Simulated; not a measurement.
Task: Valence configurations of the rutherfordium ion Rf+ (all share [Rn]). Calculated with a radial shooting solver on a logarithmic mesh with Libxc functionals: Dirac Kohn-Sham, PBEsol, spin-unpolarised, spherical densities, finite nucleus; open shells fill j = l - 1/2 first; Fermi nuclear charge, rms radius 5.95 fm (estimated from 0.836 A^(1/3) + 0.57 fm). Order these by energy: 5f14 6d2 7s1; 5f14 6d1 7s1 7p1; 5f14 6d1 7p2; 5f14 6d1 7s2; 5f14 7s2 7p1; 5f13.5 6d1 7s2 7p0.5; 5f14 6d2 7s0.5 7p0.5; 5f12 6d3 7s2; 5f14 6d0.5 7s2 7p0.5; 5f13 6d2 7s2.

Result: From the lowest, in eV above it: 5f14 6d1 7s2 0.000; 5f14 6d0.5 7s2 7p0.5 1.253; 5f14 6d2 7s1 2.575; 5f14 7s2 7p1 2.727; 5f14 6d1 7s1 7p1 4.754; 5f14 6d2 7s0.5 7p0.5 4.845; 5f13.5 6d1 7s2 7p0.5 8.942; 5f14 6d1 7p2 9.594; 5f13 6d2 7s2 15.821; 5f12 6d3 7s2 35.437. NIST lists [Rn] 5f14 6d1 7s2 as the ground configuration; this level of theory agrees among the configurations tried. The energies are those of spherical spin-averaged densities, not of single terms.

Run times: 10 timed runs behind this took 0.31 to 0.35 s of wall time each (median 0.34 s), on one thread (processor not recorded).
